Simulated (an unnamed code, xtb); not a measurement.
Two isomers of C3H7ClGeO

We compare I, `ClC/C=C\[O][GeH3]`, a singlet, with II, `Cl[CH2][Ge@@H]1[CH2]C[O]1`, a singlet. Both are isolated molecules in the gas phase, relaxed with PBE0-D3(BJ)/def2-SVP, each in the lowest conformer that the search found.

I (Å):

```yaml
atoms:
  - { symbol: C, position_ang: [0.4776, 0.6576, 1.5720] }
  - { symbol: C, position_ang: [1.8825, 0.8066, 1.1271] }
  - { symbol: C, position_ang: [2.3887, 0.1725, 0.0604] }
  - { symbol: Cl, position_ang: [0.3698, -0.1471, 3.1894] }
  - { symbol: Ge, position_ang: [2.4072, -1.8727, -1.8010] }
  - { symbol: O, position_ang: [1.6574, -0.6276, -0.7357] }
  - { symbol: H, position_ang: [-0.0948, 0.0401, 0.8696] }
  - { symbol: H, position_ang: [-0.0252, 1.6269, 1.6950] }
  - { symbol: H, position_ang: [2.5467, 1.4576, 1.7003] }
  - { symbol: H, position_ang: [3.4419, 0.3216, -0.2219] }
  - { symbol: H, position_ang: [1.2891, -2.2393, -2.7782] }
  - { symbol: H, position_ang: [2.8448, -3.0613, -0.9304] }
  - { symbol: H, position_ang: [3.6142, -1.2123, -2.4913] }
```

II (Å):

```json
{"atom": "C", "x (Å)": "1.0906", "y (Å)": "1.2634", "z (Å)": "1.2781"}
{"atom": "C", "x (Å)": "-1.7914", "y (Å)": "0.3984", "z (Å)": "-0.1666"}
{"atom": "C", "x (Å)": "-1.2597", "y (Å)": "-0.9042", "z (Å)": "-0.8081"}
{"atom": "Cl", "x (Å)": "0.5297", "y (Å)": "2.7904", "z (Å)": "2.0308"}
{"atom": "Ge", "x (Å)": "0.0450", "y (Å)": "1.0428", "z (Å)": "-0.3638"}
{"atom": "O", "x (Å)": "0.1278", "y (Å)": "-0.6417", "z (Å)": "-1.0386"}
{"atom": "H", "x (Å)": "2.1702", "y (Å)": "1.3458", "z (Å)": "1.0924"}
{"atom": "H", "x (Å)": "0.9092", "y (Å)": "0.4405", "z (Å)": "1.9824"}
{"atom": "H", "x (Å)": "0.4158", "y (Å)": "2.1470", "z (Å)": "-1.3698"}
{"atom": "H", "x (Å)": "-2.5565", "y (Å)": "0.9274", "z (Å)": "-0.7506"}
{"atom": "H", "x (Å)": "-2.1353", "y (Å)": "0.3022", "z (Å)": "0.8728"}
{"atom": "H", "x (Å)": "-1.7683", "y (Å)": "-1.1384", "z (Å)": "-1.7607"}
{"atom": "H", "x (Å)": "-1.3803", "y (Å)": "-1.7810", "z (Å)": "-0.1462"}
```

Problem. Estimate E(II) − E(I) at the level CCSD(T)/def2-SVP + ΔMP2/def2-TZVPP.

Solution. Calculated at CCSD(T)/def2-SVP + ΔMP2/def2-TZVPP: E(II) − E(I) = −7.6 kcal/mol, so structure II lies lower.

The same difference at several levels:

| level | geometry | E(II) − E(I) (kcal/mol) | departure from the last row (kcal/mol) | job, with rough time for the two |
| --- | --- | --- | --- | --- |
| PBE0-D3(BJ)/def2-SVP | PBE0-D3(BJ)/def2-SVP | −6.0 | +1.6 | optimisation, 2.4 min |
| HF/def2-SVP | PBE0-D3(BJ)/def2-SVP | +2.2 | +9.8 | part of the CCSD(T) run |
| MP2/def2-SVP | PBE0-D3(BJ)/def2-SVP | −3.4 | +4.2 | part of the CCSD(T) run |
| CCSD(T)/def2-SVP | PBE0-D3(BJ)/def2-SVP | −1.1 | +6.5 | single point |
| CCSD(T)/def2-SVP + ΔMP2/def2-TZVPP | PBE0-D3(BJ)/def2-SVP | −7.6 |  | single point, 1.9 min |

As drawn, II has 2 C–Ge, 2 C–H in place of 1 C=C, 2 Ge–H. Structure I has no ring, II a 4-membered ring.

HF/def2-SVP puts the two in the other order. The largest departure from CCSD(T)/def2-SVP + ΔMP2/def2-TZVPP is that of HF/def2-SVP, 9.8 kcal/mol. Levels run at GFN2-xTB geometries aren't shown. The last row adds to CCSD(T) the change of the MP2 difference between the two basis sets, here −6.5 kcal/mol, a large step that makes the value less sure.

With thermal terms from frequencies at re-optimised GFN2-xTB minima (ideal gas, soft modes damped towards free rotors, one conformer each, 298.15 K, 1 atm): the zero-point term adds +3.4 kcal/mol; ΔH is −4.6 and ΔG −3.4 kcal/mol.

The correlated steps freeze 18 core orbitals; the filled d shell of Ge is correlated, in a basis made for valence electrons. Mirror images aren't counted in ΔG. Run with the unnamed code, xtb 6.7.1; the last row on 2 threads of Intel(R) Xeon(R) Processor @ 2.70GHz on a shared host.

Wall time of the runs with 13 atoms in the input: unnamed code (10 runs), 0.57 to 94 s each. They ran on 2 threads of Intel Xeon at 2.7 GHz. The times give a sense of scale. The machines were shared, and the unnamed code was a development build.
